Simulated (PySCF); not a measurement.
# Frontier levels across methods

C₄H₆FGa.
SMILES with atom numbers: `[F:1][Ga:2]1[CH:3]=[CH:4][CH2:5][CH2:6]1` (hydrogens: H7 on C3; H8 on C4; H9, H10 on C5; H11, H12 on C6)

Geometry (PBE0-D3(BJ)/def2-SVP, Å), atoms numbered from 1 in this order:
```
atom  x, y, z in Å
F1    -3.0964    1.1819   -0.6694
Ga2   -1.4539    0.6585   -0.3398
C3     0.2336    1.6007   -0.3491
C4     1.1363    0.6633   -0.0010
C5     0.7691   -0.7765    0.3062
C6    -0.7228   -1.1061    0.1357
H7     0.5370    2.6290   -0.5539
H8     2.2062    0.9030    0.0850
H9     1.1025   -0.9893    1.3380
H10    1.3983   -1.4283   -0.3260
H11   -1.1706   -1.5379    1.0418
H12   -0.8978   -1.8257   -0.6789
```

Basis pcSseg-1 throughout (PySCF), one geometry. Geometry: PBE0-D3(BJ)/def2-SVP; no solvent, vibrations or thermal averaging. The calculation is non-relativistic, for gallium too.

Task: How do the orbital energies, the gap and the dipole change with the method?

Result: 
```
   method                    kind  HOMO (eV)  LUMO (eV)  gap (eV)  μ (D)  SCF cycles
     BLYP                     GGA      -6.17      -1.75      4.43   2.71          15
     OPBE                     GGA      -6.31      -1.63      4.68   2.63          14
    B97-D                     GGA      -6.31      -1.76      4.55   2.75          14
      PBE                     GGA      -6.33      -1.85      4.48   2.74          14
      KT3                     GGA      -6.42      -1.79      4.62   2.61          14
      KT2                     GGA      -6.44      -1.90      4.53   2.75          13
     BP86                     GGA      -6.44      -1.94      4.50   2.77          14
      LDA                     LDA      -6.51      -2.10      4.41   2.95          15
    B97-2           global hybrid      -7.35      -1.02      6.33   2.78          12
    B3LYP           global hybrid      -7.36      -1.25      6.12   2.79          13
     PBE0           global hybrid      -7.61      -1.01      6.60   2.80          12
 mPW1PW91           global hybrid      -7.64      -1.02      6.62   2.81          12
BHandHLYP           global hybrid      -8.72      -0.14      8.58   2.83          11
CAM-B3LYP  range-separated hybrid      -8.92      -0.01      8.91   2.76          11
  wB97X-D  range-separated hybrid      -9.46       0.69     10.15   2.81          12
       HF            Hartree–Fock     -10.11       2.13     12.24   2.83          10
  LC-wPBE  range-separated hybrid     -10.28       1.13     11.41   2.67          12
```

The HOMO spans 4.11 eV, from BLYP down to LC-wPBE, and the gap runs from 4.41 eV (LDA) to 12.24 eV (HF). Over the methods BLYP (0 %), OPBE (0 %), B97-D (0 %), PBE (0 %), KT3 (0 %), KT2 (0 %), BP86 (0 %), LDA (0 %), B97-2 (21 %), B3LYP (20 %), PBE0 (25 %), mPW1PW91 (25 %), BHandHLYP (50 %), HF (100 %), a straight line through the gap against the share of exact exchange rises by 0.78 eV for each 10 % (correlation coefficient 0.999). The dipole ranges from 2.61 D (KT3) to 2.95 D (LDA). This basis has no diffuse functions.

Time and hardware: 17 timed runs behind this (inputs of 12 atoms) took 12 to 34 s of wall time each (median 26 s), on one thread of Arm Neoverse V1. Of these: HF/pcSseg-1 NMR shielding, 12 s; B97-2/pcSseg-1 NMR shielding, 22 s; LDA/pcSseg-1 NMR shielding, 23 s; OPBE/pcSseg-1 NMR shielding, 27 s; KT3/pcSseg-1 NMR shielding, 29 s; LC-wPBE/pcSseg-1 NMR shielding, 34 s. This isn't a like-for-like benchmark. The hosts were shared with other jobs, which can slow a run.
